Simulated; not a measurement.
Reactions of FGaH2Zn (`[F][GaH][ZnH]`).

Calculated with an electronic-structure code (gas phase, PBE0-D4/def2-TZVP geometries, no zero-point term in ΔE). CBS: MP2 limit from def2 TZ/QZ plus the TZ coupled-cluster correction, frozen cores. This one scheme is used for every species. Functionals use def2-TZVPP. B3LYP here is the variant with VWN-RPA as its local correlation; programs differ in this. For Ga, Ge outer-core shells are correlated without core-valence functions, which leaves a few kJ/mol of doubt a bond. Scalar relativity is left out up to krypton. Each species was taken in one conformer, which may not be the lowest.

```
                                                                reaction  CCSD(T)/CBS(def2) (eV)
`[F][GaH][ZnH]` + `FC([SiH3])Cl` → `F[CH]([SiH3])[ZnH]` + `[F][GaH][Cl]`                   -1.09
         `[F][GaH][ZnH]` + `BNC=C=C` → `B[NH][GaH][F]` + `C=C=[CH][ZnH]`                   -0.65
                 `[F][GaH][ZnH]` + CH₃SH → `[F][GaH][SH]` + `[CH3][ZnH]`                       ?
         `[F][GaH][ZnH]` + `[OH][GeH3]` → `[ZnH][O][GeH3]` + `[F][GaH2]`                   -0.18
```

Fill in the missing values. (An estimate is asked.)

The program gave: `[F][GaH][ZnH]` + CH₃SH → `[F][GaH][SH]` + `[CH3][ZnH]`: -0.94 eV.

Largest T1 diagnostic: 0.016, for `[ZnH][O][GeH3]`.

Wall times of runs on species here (4 to 11 atoms): PBE0-D4/def2-TZVPP single point (13 runs), 0.35 to 3.7 s each; PBE0-D4/def2-TZVP vibrational analysis (13 runs), 7.5 s to 3.3 min each. They ran on 2 to 4 threads of various AMD EPYC, Arm Neoverse and Intel Xeon processors (where recorded). Some hosts were shared with other jobs. The program was a development build.
